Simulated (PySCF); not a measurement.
Magnetic shielding above rings: a mixed set.

NICS = −σ at a ghost point: NICS(0) at the centroid of the ring atoms, NICS(1) 1 Å to either side along the normal of their mean plane, zz for the tensor component along that normal. Level: GIAO PBE0/pcSseg-1 (PySCF, non-relativistic, gas phase) on the GFN2-xTB geometries, one conformer each. Atom numbers follow the mapped SMILES.

Question: Order these rings by mean NICS(1)zz, lowest (most negative) first (ppm).
A. ring C3–C4–Si5–C9 in `[CH3:1][CH2:2][C@H:3]1[CH2:4][Si@H:5]([N:6]([CH3:7])[CH3:8])[CH2:9]1`
B. ring Si3–N4–C5–C6–N7 in `[CH3:1][NH:2][Si@H:3]1[N:4]=[CH:5][CH2:6][N:7]1[CH3:8]`
C. ring C5–C6–C7–C8–S9 in `[SiH3:1][O:2]/[CH:3]=[CH:4]\[c:5]1[cH:6][cH:7][cH:8][s:9]1`
D. ring C1–C2–S3–C4–C9 in `[cH:1]1[cH:2][s:3][c:4]([C@@H:5]2[O:6][CH2:7][SiH2:8]2)[cH:9]1`
E. ring C5–C6–C7–Si8–N9 in `[CH3:1][C:2]([CH3:3])([CH3:4])[C@@H:5]1[CH2:6][CH2:7][SiH2:8][NH:9]1`
F. ring Si5–C6–C7–C8–N9 in `[CH3:1][C:2]([CH3:3])([CH3:4])[Si@@H:5]1[CH2:6][CH2:7][CH2:8][NH:9]1`

Answer: C (-26.0), D (-23.9), B (-4.7), F (-3.5), E (-2.3), A (4.0).

```tsv
SMILES	ring	NICS(0)	NICS(1)	NICS(1)zz	HOMA	rms pucker (Å)	ring atoms with four or more neighbours
[SiH3]O/C=C\c1cccs1	5-membered ring with S; formal bonds all aromatic	-12.4	-11.1	-26.0	0.82	0.00	0
c1csc([C@@H]2OC[SiH2]2)c1	5-membered ring with S; formal bonds all aromatic	-11.3	-10.2	-23.9	0.75	0.00	0
CN[Si@H]1N=CCN1C	5-membered ring with 2 N and Si; formal bonds 1 double, 4 single	-3.1	-3.9	-4.7	–	0.05	2
CC(C)(C)[Si@@H]1CCCN1	5-membered ring with N and Si; formal bonds all single	-6.5	-3.5	-3.5	–	0.18	4
CC(C)(C)[C@@H]1CC[SiH2]N1	5-membered ring with N and Si; formal bonds all single	-6.8	-3.7	-2.3	–	0.17	4
CC[C@H]1C[Si@H](N(C)C)C1	4-membered ring with Si; formal bonds all single	-0.1	-1.0	4.0	–	0.09	4
```

NICS(0) gives another order. The isotropic NICS(1) gives another order. HOMA uses Krygowski's 1993 parameters; it is left out where a ring has a four-coordinate atom, a triple bond, no multiple bond or a kind of bond without parameters. NICS(1) and NICS(1)zz are means over the two faces.

Time and hardware: 6 timed runs behind this (PBE0/pcSseg-1 NMR shielding; inputs of 17 to 26 atoms) took 63 s to 1.9 min of wall time each (median 98 s), on one thread of Arm Neoverse N1. The machines were shared with other jobs, which can slow a run.
